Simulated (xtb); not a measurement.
xtb input:

```bash
xtb mol.xyz --gfn 1 --sp --chrg -1 --uhf 1
```
mol.xyz:
```
3

Pb     0.00370110    -0.00395228     0.48272304
Cl     1.30562040     1.59907514    -1.16127885
Cl    -1.32347278    -1.58001119    -1.16714994
```

Problem. Predict the final energy.

Solution. -10.44543 Eh (GFN1-xTB).
